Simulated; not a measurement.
Reaction (formal exchange of groups at a Ge–B bond): `O[BH][GeH2][CH2]O` + `NN` → `[NH2][GeH2][CH2]O` + `NBO`

Program: an electronic-structure code. Geometries: PBE0-D4/def2-TZVP. ΔE: electronic, gas phase. CCSD(T)/CBS adds triple-zeta CCSD(T) − MP2 to the extrapolated MP2 energy (def2 sets, frozen cores). This one scheme is used for every species. Functionals use def2-TZVPP. B3LYP here is the variant with VWN-RPA as its local correlation; programs differ in this. For Ge outer-core shells are correlated without core-valence functions, which leaves a few kJ/mol of doubt a bond. Scalar relativity is left out up to krypton. One conformer a species, not always the lowest.

```csv
level,ΔE (eV)
B3LYP-D4,-3.29
HF/def2-QZVPP,-3.38
```

(1) What does CCSD(T)/CBS give? (An estimate is asked.)

Largest T1 diagnostic among the species: 0.013.

Results:

(1) Computed: -3.33 eV. The listed levels differ from it by 0.04, -0.05 eV.

From PBE to PBE0 (25 % exact exchange), in def2-TZVPP and without D4, ΔE moves by −0.07 eV.

CCSD(T)/CBS has its own doubt, a few kJ/mol and more with outer-core shells, so smaller differences from it don't rank the levels.

Wall times of runs on species here: CCSD(T)/def2-QZVPP single point (2 runs), 6.5 s to 3.7 min each. They ran on 2 threads (processor not recorded), plus one NVIDIA H100 GPU for one of the runs. Some shared GPUs; development build.
